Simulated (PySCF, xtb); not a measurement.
C₃H₈OSi₂, SMILES C1=C[SiH2][Si@@H](C1)O. One conformer was computed; it need not be the lowest.

Harmonic wavenumbers (cm⁻¹) from GFN2-xTB in xtb at its own minimum, in rising order: 56, 160, 204, 259, 282, 317, 410, 460, 529, 558, 565, 624, 654, 678, 697, 779, 787, 794, 818, 879, 935, 994, 1114, 1151, 1262, 1326, 1464, 1650, 2148, 2201, 2264, 2930, 2962, 2987, 3046, 3674.

Task: What does B3LYP-D3(BJ)/def2-SVP (PySCF) give at its own minimum? (Estimate from the structure and the level; the computed values follow.)

Result: 49, 145, 209, 230, 298, 362, 421, 491, 571, 576, 646, 671, 703, 712, 777, 790, 855, 887, 900, 933, 951, 1011, 1122, 1133, 1239, 1345, 1403, 1637, 2190, 2197, 2244, 3012, 3056, 3106, 3154, 3876. Paired by order, the mean absolute difference is 46 cm⁻¹ and the zero-point energies are 60.9 and 62.8 kcal/mol.
